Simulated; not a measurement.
A nudged elastic band was laid between two geometries of ClH + H4OSn (8 atoms, charge 0, multiplicity 1).

Level of theory: RKS PBE0-D4/def2-SVP.

```json
{"movable images": "9", "climbing image": "yes", "spring": "5.0 eV/Å²", "optimiser": "quadratic models (default)", "start path": "through a guess of the saddle point", "force threshold": "0.05 eV/Å", "iteration limit": "60", "end points": "relaxed"}
```

Image 0:

```xyz
8
Properties=species:S:1:pos:R:3
Sn -0.373 -0.224 -0.013
H -0.723 -0.584 1.618
O 1.612 0.164 -0.164
H 2.178 -0.604 -0.018
H -1.083 1.198 -0.610
H -0.628 -1.579 -1.029
Cl 1.574 2.317 1.794
H 1.811 1.367 0.877
```

Image 10:

```xyz
8
Properties=species:S:1:pos:R:3
Sn -0.364 0.499 -0.629
H 2.167 -0.488 2.506
O 1.484 -0.177 -0.781
H 1.833 -0.486 0.064
H -0.614 1.441 -2.023
H -1.465 -0.762 -0.290
Cl -0.403 1.912 1.262
H 1.729 0.116 2.346
```

**Question.** What changes between the two ends?

**Answer.** Bonds broken: Sn1–H2, Cl7–H8. Bonds formed: Sn1–Cl7, H2–H8. ClH + H4OSn becomes ClH3OSn + H2.

**Question.** What energy profile does the band end with?

**Answer.** The run converged. The highest image is number 4 of 0 to 10, 1.55 eV above the first end and 1.88 eV above the last; the last end lies 0.34 eV below the first. Neighbouring images differ by up to 1.4 eV, so the band resolves the path poorly. A vibrational analysis at the climbing image gives one clearly imaginary mode, 1014i cm⁻¹: a first-order saddle point. The orbitals stay closed-shell, which can raise the energy where a bond breaks towards radicals; this wasn't checked here.

```csv
image,path coordinate (Å),energy (eV),Sn1–H2 (Å),Cl7–H8 (Å),Sn1–Cl7 (Å)
0,0.00,0.00,1.71,1.34,3.68
1,0.97,0.13,1.70,1.31,3.62
2,1.95,0.43,1.71,1.29,3.73
3,2.92,0.58,1.74,1.30,3.42
4,3.89,1.55,1.97,1.61,2.74
5,5.08,0.10,2.71,2.29,2.39
6,6.27,-0.29,3.59,2.77,2.36
7,7.47,-0.32,4.17,2.93,2.36
8,8.66,-0.32,3.99,2.94,2.36
9,9.85,-0.33,3.81,2.97,2.36
10,11.04,-0.34,4.15,2.99,2.36
```

**Question.** What is the geometry of the highest image?

**Answer.** 
```xyz
8
Properties=species:S:1:pos:R:3
Sn 0.188 0.152 -0.096
H -0.411 0.093 1.784
O 2.008 0.001 -0.855
H 2.268 -0.926 -0.920
H -0.764 1.355 -0.816
H -0.384 -1.476 -0.214
Cl 1.276 1.998 1.618
H 0.186 0.857 1.954
```

Time of the run: 7.3 min on 2 threads of Arm Neoverse V1, on a shared host, peak memory 0.18 GiB.
